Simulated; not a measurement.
The numbers below are computed, except where a source is named.
The cadmium ion Cd2+, configuration [Kr] 4d10. Code: a radial shooting solver on a logarithmic mesh with Libxc functionals. Model: Dirac Kohn-Sham, PBE, spin-unpolarised, spherical densities, finite nucleus; Fermi nuclear charge, rms radius 4.6087 fm.

Normalised radial functions P(r) = r R(r) (large component), r in bohr:

```
   r/bohr * 4p3/2 (the largest magnitude, 1.14, reaches the edge; | marks zero)
 0.003337                             *
  0.00514                             *
 0.007917                             |*
  0.01229                             |*
  0.01894                             |  *
  0.02917                             |    *
  0.04493                             |       *
  0.06976                             |         *
   0.1075                             |     *
   0.1655                       *     |
    0.257              *              |
   0.3958                        *    |
   0.6097                             |                  *
   0.9392                             |                          *
    1.458                             |             *
    2.246                             |  *
     3.46                             *
    5.372                             *
    8.275                             *
```

4p3/2: eigenvalue -84.060 eV, 2 radial nodes at r = 0.138, 0.434 bohr, <r> = 0.970 bohr, 90 % of the charge inside 1.43 bohr.

Cost: the calculation behind this took 0.16 s of wall time on one thread (processor not recorded).
